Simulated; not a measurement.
Species: At49.75+. Configuration: [Ar] 3d(3/2: 4, 5/2: 5.25) 4s2 4p6 (fractional occupations, a model configuration).

Calculated with a radial shooting solver on a logarithmic mesh with Libxc functionals: Dirac Kohn-Sham, PBE, spin-unpolarised, spherical densities, point nucleus.

Energy parts (hartree):
| part | energy |
|---|---|
| total | -21062.4315 |
| kinetic | 25217.4300 |
| electron-nucleus | -49988.5546 |
| Hartree | 4016.9942 |
| exchange-correlation | -308.3011 |

Orbitals (lengths in bohr, moments of r in powers of bohr):
orbital	occ.	eigenvalue (hartree)	<r^4>	small-component weight
1s1/2	2	-3617.774	2.949e-07	1.06e-01
2s1/2	2	-735.8469	0.00004132	2.47e-02
2p1/2	2	-711.5061	0.00002417	2.48e-02
2p3/2	4	-615.7583	0.00004060	2.16e-02
3s1/2	2	-249.2350	0.001382	8.66e-03
3p1/2	2	-238.6278	0.001179	8.59e-03
3p3/2	4	-216.1405	0.001689	7.70e-03
3d3/2	4	-199.5531	0.001062	7.54e-03
3d5/2	5.25	-194.7565	0.001180	7.31e-03
4s1/2	2	-117.8343	0.01986	3.83e-03
4p1/2	2	-113.1634	0.01933	3.75e-03
4p3/2	4	-105.6986	0.02518	3.47e-03

The highest occupied level is 4p3/2 at -2876.2 eV. The density falls to 0.001 e/bohr^3 at r = 0.88 bohr. Summed over all electrons, <r^2> = 1.530 bohr^2, which gives a Langevin (diamagnetic) susceptibility term of -1.21 x 10^-6 cm^3/mol.

The calculation behind this needed 0.12 s on one thread (processor not recorded).
